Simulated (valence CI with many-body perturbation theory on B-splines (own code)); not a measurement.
The numbers below are computed, except where a source is named.
**From CI to CI+MBPT in Mt XXXVII**

Level of theory: relativistic CI+MBPT: five valence electrons over a frozen Dirac-Fock core [Xe] 4f14, radial functions for each j: 7 s, 7 p, 8 d, 6 f, 4 g, 1 h, with the one-electron correlation potential Σ1 (screened to all orders), the two-electron term Σ2, the three-electron term Σ3, Breit, model QED; selected single and double excitations, second order for the rest (own B-spline code, finite nucleus).

No measured spectrum was set against this ion. As an estimate, large intervals hold to a few tenths of a per cent, small ones and those within an open d or f shell to about a per cent. The list stops below the first excitations out of the core. Only levels of the ground parity were solved; by the run's estimate the other parity begins above the list, which can be wrong where configurations are misplaced.

Each rung adds one term. CI alone is the Dirac-Coulomb CI over the frozen core; QED comes last and gives the full result, which names the levels. Energies are above (5d3/2^4 5d5/2) J=5/2 on the same rung, in cm⁻¹.

Levels are named by their leading jj configuration (3d3/2^4 stands for four electrons in 3d with j = 3/2), which in mixed levels can hold well under half, so a name can repeat and another be missing. Letters in brackets count levels of one name in rising energy.

```csv
Level,CI alone,Σ1,Σ2,Σ3,Breit,QED,Full
(5d3/2^3 5d5/2^2) J=5/2 [a],231532,+2073,+1895,+502,-3486,+574,233090
(5d3/2^3 5d5/2^2) J=7/2 [a],262288,+2075,+371,-112,-3636,+569,261555
(5d3/2^3 5d5/2^2) J=3/2 [a],264861,+2070,+1549,-265,-3332,+572,265456
(5d3/2^3 5d5/2^2) J=11/2,271320,+2093,-1002,-96,-4084,+571,268802
(5d3/2^3 5d5/2^2) J=9/2,282073,+2101,-830,-283,-3860,+574,279775
(5d3/2^3 5d5/2^2) J=5/2 [b],289628,+2107,+202,-554,-3701,+577,288259
(5d3/2^3 5d5/2^2) J=1/2,298923,+2141,+615,-822,-3472,+584,297969
(5d3/2^3 5d5/2^2) J=7/2 [b],301055,+2103,-831,-872,-3691,+572,298336
(5d3/2^3 5d5/2^2) J=3/2 [b],343276,+2148,+1232,-1470,-3372,+588,342403
(5d3/2^2 5d5/2^3) J=5/2 [a],489328,+4115,+3734,+209,-6860,+1141,491667
(5d3/2^2 5d5/2^3) J=7/2 [a],514281,+4150,+2078,-191,-7128,+1146,514337
(5d3/2^2 5d5/2^3) J=11/2,520703,+4166,+735,-80,-7603,+1142,519064
(5d3/2^2 5d5/2^3) J=9/2 [a],523129,+4157,+1325,-261,-7367,+1145,522129
(5d3/2^2 5d5/2^3) J=1/2 [a],529704,+4159,+2690,-632,-6869,+1145,530197
(5d3/2^2 5d5/2^3) J=13/2,538142,+4185,-506,-276,-7915,+1143,534772
(5d3/2^2 5d5/2^3) J=3/2 [a],534224,+4140,+4612,-771,-6892,+1144,536457
(5d3/2^2 5d5/2^3) J=5/2 [b],538409,+4159,+2213,-716,-7069,+1147,538142
(5d3/2^2 5d5/2^3) J=9/2 [b],554735,+4158,+2423,-768,-7303,+1148,554394
(5d3/2^2 5d5/2^3) J=7/2 [b],560805,+4178,+942,-1103,-7348,+1149,558623
(5d3/2^2 5d5/2^3) J=5/2 [c],561024,+4156,+3009,-1120,-6906,+1147,561310
(5d3/2^2 5d5/2^3) J=3/2 [b],563688,+4149,+1516,-1677,-7089,+1140,561727
(5d3/2^2 5d5/2^3) J=1/2 [b],576995,+4153,+3037,-1775,-6906,+1144,576648
(5d3/2^2 5d5/2^3) J=7/2 [c],581144,+4173,+2167,-1526,-7207,+1149,579899
(5d3/2^2 5d5/2^3) J=9/2 [c],603520,+4190,+356,-1614,-7311,+1151,600292
(5d3/2^2 5d5/2^3) J=3/2 [c],635483,+4184,+342,-2542,-6869,+1145,631744
(5d3/2^2 5d5/2^3) J=5/2 [d],647177,+4203,+1182,-2531,-6921,+1156,644266
(5d3/2 5d5/2^4) J=5/2 [a],775737,+6185,+6759,-795,-10407,+1719,779199
(5d3/2 5d5/2^4) J=7/2 [a],801295,+6222,+5432,-1080,-10661,+1725,802933
(5d3/2 5d5/2^4) J=3/2 [a],805375,+6208,+6516,-1315,-10403,+1718,808099
(5d3/2 5d5/2^4) J=11/2,810602,+6240,+3939,-961,-11093,+1720,810448
(5d3/2 5d5/2^4) J=9/2,824223,+6229,+3800,-1427,-10836,+1723,823711
```

The middle columns are the shifts that each term adds.

How does the ionisation energy move along the ladder, and which term matters most?

CI alone 1231.5, + Σ1 1233.8, + Σ2 1236.3, + Σ3 1236.3, + Breit 1235.7, + QED 1235.8 eV. The largest step is Σ2, 2.5 eV, with Σ1 about as large (2.3). NIST lists 1234 ± 5 eV (theoretical).

Cost: the run behind this took 4.6 min of wall time on one thread of Arm Neoverse V2. The host was shared with other jobs.
